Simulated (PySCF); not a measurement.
Geometry (Å), atoms numbered from 1 in this order:
```xyz
17

C     0.886   -1.548   -0.576
C     0.265   -1.030    0.709
F    -0.727   -1.931    1.096
C    -0.344    0.359    0.611
Si   -1.813    0.437   -0.611
Si    0.976    1.697    0.316
H     1.735   -0.929   -0.851
H     1.223   -2.572   -0.434
H     0.153   -1.532   -1.379
H     1.005   -1.072    1.522
H    -0.772    0.564    1.600
H    -2.568    1.653   -0.302
H    -1.317    0.523   -1.990
H    -2.667   -0.738   -0.470
H     1.426    1.693   -1.078
H     0.401    3.001    0.643
H     2.130    1.437    1.184
```

PySCF 2.14.0 with density-fitted response routines calculation with shielding tensors at PBE0/pcSseg-1 (GIAO) and structure optimised with GFN2-xTB; relativity neglected, averaged over atoms made equivalent by symmetry, fast rotation or ring inversion, gas phase, one computed conformer.

Chemical shifts δ = σref − σ; ¹³C and ¹H and ²⁹Si vs TMS; ¹⁹F against CFCl3, all at this level.

```
      atoms  nucleus  count  Hirshfeld charge  δ (ppm)
H15/H16/H17       ¹H      3             -0.07        ?
        Si6     ²⁹Si      1              0.31        ?
         F3      ¹⁹F      1             -0.12   -171.7
   H7/H8/H9       ¹H      3              0.05     1.34
        H11       ¹H      1              0.04        ?
         C4      ¹³C      1             -0.20     12.5
H12/H13/H14       ¹H      3             -0.08     4.02
         C1      ¹³C      1             -0.12     22.4
         C2      ¹³C      1              0.06     93.6
        H10       ¹H      1              0.04     5.18
        Si5     ²⁹Si      1              0.30    -79.3
```

Problem. Fill in the missing shifts.

Solution. 
- H15/H16/H17: 3.86 ppm, hydrogen on a silicon bonded to C
- H11: 1.13 ppm, hydrogen on an sp3 CH bonded to 2 Si
- Si6: -70.5 ppm, silicon bonded to C, 3 H

Shifts are as computed. Against solution values, carbons near 30 ppm lie about +3 ppm off and those near 130 ppm about +5 ppm. Of 1211 compounds with measured shifts, 218 miss one by over three times the rms of a fit or turn the order of signals round; such compounds aren't used in these exercises. Unscaled 19F shifts against computed CFCl3 carry errors that often reach 10 to 50 ppm.

Time and hardware: the PBE0/pcSseg-1 NMR shielding run behind this (17 atoms in its input) took 33 s of wall time on one thread of Arm Neoverse V1, with a peak memory of 0.79 GiB. The host was shared with other jobs, which can slow a run.
